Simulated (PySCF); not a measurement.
## Finite-field polarisability of As⁺ (arsenic, charge +1)

[Ar] 3d10 4s2 4p2, high-spin 3P determinant. Calculation: PySCF 2.14, in def2-TZVPPD (7s5p5d1f, 54 functions); no relativity, point nucleus. Frozen: [Ar] 3d10. Energy changes in a uniform field (μhartree):

| axis | F (au) | HF | MP2 | CCSD | CCSD(T) |
| --- | --- | --- | --- | --- | --- |
| x | 0.0035 | -102.182 | -99.553 | -98.989 | -98.899 |
| x | 0.007 | -408.742 | -398.231 | -395.973 | -395.615 |
| y | 0.0033 | -99.325 | -97.102 | -96.516 | -96.436 |
| y | 0.0066 | -397.354 | -388.462 | -386.120 | -385.798 |

By symmetry the remaining axis equals y.

Q: Derive α along x at CCSD(T) from the two fields.

A: With ΔE = −αF²/2 − γF⁴/24, α = −(16 ΔE(F) − ΔE(2F))/(6F²) = 16.15 bohr³.

Q: And the mean polarisability at each level?

A: The components xx, yy, zz at CCSD(T) are 16.15, 17.71, 17.71, the third axis being equal by symmetry to one of the two computed. Means: HF 17.72, MP2 17.31, CCSD 17.20, CCSD(T) 17.19 bohr³.
